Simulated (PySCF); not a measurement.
# Atomic charges against the basis set

Compound: C6H9N.
Atom-mapped SMILES: `[N:1]#[C:2][CH:3]1[CH2:4][CH2:5][CH2:6][CH2:7]1` (hydrogens: H8 on C3; H9, H10 on C4; H11, H12 on C5; H13, H14 on C6; H15, H16 on C7)

Cartesian coordinates in Å at the PBE0-D3(BJ)/def2-SVP level; atoms count from 1:
```
atom  x, y, z in Å
N1     2.781    0.729   -1.206
C2     2.013    0.571   -0.354
C3     1.026    0.368    0.702
C4    -0.178    1.341    0.570
C5    -1.294    0.488   -0.024
C6    -1.103   -0.855    0.673
C7     0.413   -1.064    0.648
H8     1.549    0.536    1.657
H9     0.066    2.233   -0.022
H10   -0.464    1.683    1.577
H11   -2.293    0.925    0.127
H12   -1.146    0.374   -1.111
H13   -1.463   -0.786    1.713
H14   -1.650   -1.681    0.195
H15    0.713   -1.558   -0.288
H16    0.779   -1.693    1.472
```

PBE0 throughout (PySCF), one geometry, spherical d and f functions. Geometry: PBE0-D3(BJ)/def2-SVP, one conformer, isolated molecule. Atoms taken as equivalent share a column and are averaged. The first 7 of 10 kinds of atom are listed.

Mulliken charges (e):

```json
{"basis": "STO-3G", "functions": "44", "N1": "-0.205", "C2": "+0.067", "C3": "-0.071", "C4/C7": "-0.138", "C5/C6": "-0.143", "H8": "+0.106", "H9/H15": "+0.089"}
{"basis": "pcSseg-0", "functions": "81", "N1": "-0.393", "C2": "+0.174", "C3": "-0.369", "C4/C7": "-0.406", "C5/C6": "-0.495", "H8": "+0.292", "H9/H15": "+0.271"}
{"basis": "6-31G", "functions": "81", "N1": "-0.299", "C2": "+0.148", "C3": "-0.234", "C4/C7": "-0.317", "C5/C6": "-0.328", "H8": "+0.222", "H9/H15": "+0.196"}
{"basis": "6-31G*", "functions": "116", "N1": "-0.366", "C2": "+0.241", "C3": "-0.233", "C4/C7": "-0.341", "C5/C6": "-0.339", "H8": "+0.221", "H9/H15": "+0.202"}
{"basis": "cc-pVDZ", "functions": "143", "N1": "-0.147", "C2": "-0.002", "C3": "-0.152", "C4/C7": "-0.003", "C5/C6": "-0.066", "H8": "+0.065", "H9/H15": "+0.056"}
{"basis": "def2-SVP", "functions": "143", "N1": "-0.013", "C2": "-0.129", "C3": "-0.230", "C4/C7": "+0.010", "C5/C6": "-0.073", "H8": "+0.078", "H9/H15": "+0.061"}
{"basis": "pcSseg-1", "functions": "164", "N1": "-0.260", "C2": "+0.139", "C3": "-0.340", "C4/C7": "-0.159", "C5/C6": "-0.232", "H8": "+0.169", "H9/H15": "+0.146"}
{"basis": "aug-cc-pVDZ", "functions": "242", "N1": "-0.337", "C2": "-0.124", "C3": "+0.461", "C4/C7": "+0.700", "C5/C6": "+0.595", "H8": "-0.241", "H9/H15": "-0.345"}
{"basis": "6-311+G(2d,p)", "functions": "243", "N1": "-0.328", "C2": "-0.105", "C3": "+0.562", "C4/C7": "-0.430", "C5/C6": "-0.271", "H8": "+0.123", "H9/H15": "+0.155"}
{"basis": "def2-TZVP", "functions": "271", "N1": "-0.009", "C2": "-0.349", "C3": "+0.162", "C4/C7": "-0.239", "C5/C6": "-0.203", "H8": "+0.123", "H9/H15": "+0.137"}
```

IAO charges (e):

| basis | functions | N1 | C2 | C3 | C4/C7 | C5/C6 | H8 | H9/H15 |
| --- | --- | --- | --- | --- | --- | --- | --- | --- |
| STO-3G | 44 | -0.169 | +0.070 | -0.155 | -0.246 | -0.256 | +0.158 | +0.141 |
| pcSseg-0 | 81 | -0.248 | +0.127 | -0.169 | -0.268 | -0.272 | +0.178 | +0.157 |
| 6-31G | 81 | -0.250 | +0.122 | -0.152 | -0.265 | -0.267 | +0.174 | +0.155 |
| 6-31G* | 116 | -0.258 | +0.132 | -0.150 | -0.252 | -0.254 | +0.168 | +0.149 |
| cc-pVDZ | 143 | -0.250 | +0.125 | -0.151 | -0.253 | -0.255 | +0.169 | +0.149 |
| def2-SVP | 143 | -0.248 | +0.126 | -0.151 | -0.247 | -0.249 | +0.167 | +0.146 |
| pcSseg-1 | 164 | -0.261 | +0.133 | -0.153 | -0.253 | -0.255 | +0.171 | +0.149 |
| aug-cc-pVDZ | 242 | -0.268 | +0.137 | -0.153 | -0.259 | -0.261 | +0.173 | +0.153 |
| 6-311+G(2d,p) | 243 | -0.270 | +0.140 | -0.155 | -0.259 | -0.262 | +0.174 | +0.153 |
| def2-TZVP | 271 | -0.268 | +0.138 | -0.154 | -0.260 | -0.262 | +0.173 | +0.153 |

Hirshfeld charges (e):

```
        basis  functions      N1      C2      C3   C4/C7   C5/C6      H8  H9/H15
       STO-3G         44  -0.186  +0.029  +0.044  -0.010  -0.016  +0.031  +0.020
     pcSseg-0         81  -0.227  +0.067  +0.017  -0.048  -0.054  +0.052  +0.039
        6-31G         81  -0.234  +0.064  +0.016  -0.048  -0.055  +0.056  +0.041
       6-31G*        116  -0.244  +0.070  +0.014  -0.049  -0.057  +0.057  +0.043
      cc-pVDZ        143  -0.231  +0.070  +0.007  -0.054  -0.062  +0.057  +0.043
     def2-SVP        143  -0.236  +0.078  +0.005  -0.056  -0.063  +0.058  +0.044
     pcSseg-1        164  -0.239  +0.081  +0.002  -0.058  -0.066  +0.059  +0.045
  aug-cc-pVDZ        242  -0.242  +0.077  -0.007  -0.066  -0.074  +0.065  +0.051
6-311+G(2d,p)        243  -0.245  +0.075  -0.007  -0.062  -0.070  +0.064  +0.050
    def2-TZVP        271  -0.244  +0.078  -0.004  -0.063  -0.071  +0.064  +0.049
```

ESP-fitted charges (e):

| basis | functions | N1 | C2 | C3 | C4/C7 | C5/C6 | H8 | H9/H15 |
| --- | --- | --- | --- | --- | --- | --- | --- | --- |
| STO-3G | 44 | -0.388 | +0.289 | -0.010 | -0.103 | -0.066 | +0.053 | +0.058 |
| pcSseg-0 | 81 | -0.484 | +0.334 | -0.005 | -0.118 | -0.055 | +0.071 | +0.074 |
| 6-31G | 81 | -0.479 | +0.335 | -0.024 | -0.088 | -0.048 | +0.071 | +0.062 |
| 6-31G* | 116 | -0.431 | +0.234 | +0.065 | -0.109 | -0.050 | +0.060 | +0.068 |
| cc-pVDZ | 143 | -0.405 | +0.192 | +0.093 | -0.091 | -0.032 | +0.050 | +0.059 |
| def2-SVP | 143 | -0.423 | +0.220 | +0.081 | -0.087 | -0.024 | +0.049 | +0.057 |
| pcSseg-1 | 164 | -0.441 | +0.229 | +0.088 | -0.089 | -0.018 | +0.049 | +0.058 |
| aug-cc-pVDZ | 242 | -0.451 | +0.234 | +0.093 | -0.101 | -0.034 | +0.052 | +0.063 |
| 6-311+G(2d,p) | 243 | -0.444 | +0.213 | +0.116 | -0.109 | -0.035 | +0.050 | +0.066 |
| def2-TZVP | 271 | -0.441 | +0.214 | +0.111 | -0.106 | -0.031 | +0.050 | +0.064 |

Some averages cover members that differ in this geometry, most widely: C4/C7, Mulliken in 6-311+G(2d,p) -0.471 to -0.389; C5/C6, Mulliken in aug-cc-pVDZ +0.561 to +0.630; C4/C7, ESP-fitted in pcSseg-0 -0.148 to -0.088; C5/C6, Mulliken in def2-TZVP -0.223 to -0.183 e.

Which scheme is steadiest as the basis changes?

Largest range over the bases for any column: Hirshfeld 0.06 e, IAO 0.10 e, ESP-fitted 0.14 e, Mulliken 1.13 e. Hirshfeld charges move least and Mulliken charges most, counted in e. Without the minimal STO-3G basis the ranges are Hirshfeld 0.02, IAO 0.02, ESP-fitted 0.14, Mulliken 1.13 e.

How much do the charges still move between the two largest bases, 6-311+G(2d,p) and def2-TZVP?

At most, over all atoms: Mulliken 0.401 e, IAO 0.002 e, Hirshfeld 0.003 e, ESP-fitted 0.005 e.

What do the same runs give for the total energy, the frontier levels and the dipole moment?

```csv
basis,energy (Eh),HOMO (eV),LUMO (eV),μ (D)
STO-3G,-284.9646,-7.39,4.33,3.32
pcSseg-0,-287.8006,-9.22,0.89,4.29
6-31G,-288.3696,-8.89,1.16,4.23
6-31G*,-288.4464,-8.72,1.17,4.20
cc-pVDZ,-288.4681,-8.79,0.84,4.10
def2-SVP,-288.2409,-8.90,0.79,4.14
pcSseg-1,-288.4130,-9.00,0.51,4.31
aug-cc-pVDZ,-288.4836,-8.94,-0.38,4.43
"6-311+G(2d,p)",-288.5285,-8.97,-0.12,4.45
def2-TZVP,-288.5505,-8.94,0.41,4.40
```

The dipole is fixed by the density alone, so its range of 1.13 D shows that the density itself changes with the basis, not only its division among atoms.

Time and hardware: 10 timed runs behind this (inputs of 16 atoms) needed 3.5 to 48 s of wall time each (median 16 s), on one thread (processor not recorded). Among them: PBE0/STO-3G NMR shielding, 3.5 s; PBE0/6-31G NMR shielding, 7.7 s; PBE0/pcSseg-1 NMR shielding, 16 s; PBE0/def2-SVP NMR shielding, 17 s; PBE0/6-311+G(2d,p) NMR shielding, 33 s; PBE0/def2-TZVP NMR shielding, 48 s. Each time covers all that its run computed.
